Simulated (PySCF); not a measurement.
A GIAO shielding run with PySCF 2.14 (density fitting, non-relativistic, gas phase) on SMILES C=C1[Si@@H](O)[C@@H]([SiH3])C[S@]1=O, C4H10O2SSi2:

```
$ OMP_NUM_THREADS=1 python probes_run.py task.json out

{"job": {"kind": "nmr", "xc": "PBE0", "basis": "pcSseg-1"}, "charge": 0, "multiplicity": 1}
C      2.646694    -1.171918    -0.380772
C      1.508139    -0.610180    -0.021492
Si     0.810464     1.128233    -0.331319
O      0.684301     1.525955    -1.895735
C     -0.789215     0.816786     0.629529
Si    -2.152241     0.031649    -0.493132
C     -0.404336    -0.150931     1.728339
S      0.268766    -1.604188     0.849846
O     -0.781157    -1.825775    -0.182740
H      3.389243    -0.620273    -0.935916
H      2.891472    -2.197324    -0.145355
H      1.716893     2.146216     0.186744
H      0.053156     1.083106    -2.460304
H     -1.200538     1.718999     1.081392
H     -3.036571    -0.842864     0.266319
H     -2.983896     1.234909    -0.772719
H     -1.751117    -0.373988    -1.840892
H      0.377347     0.213791     2.396107
H     -1.257208    -0.492952     2.314637
```

Hardware: 1 thread of an Intel Xeon, shared host. The job also computes population analyses, field gradients, ring-centre shieldings.

**Question.** How large is the calculation?

**Answer.** 94 electrons, 224 basis functions and 1233 auxiliary functions.

**Question.** How long does it take, and how much memory does it need?

**Answer.** 84 s of wall time, with 15 SCF cycles and 5 response iterations; peak memory 0.95 GiB. Times on a shared host scatter by some tens of per cent.
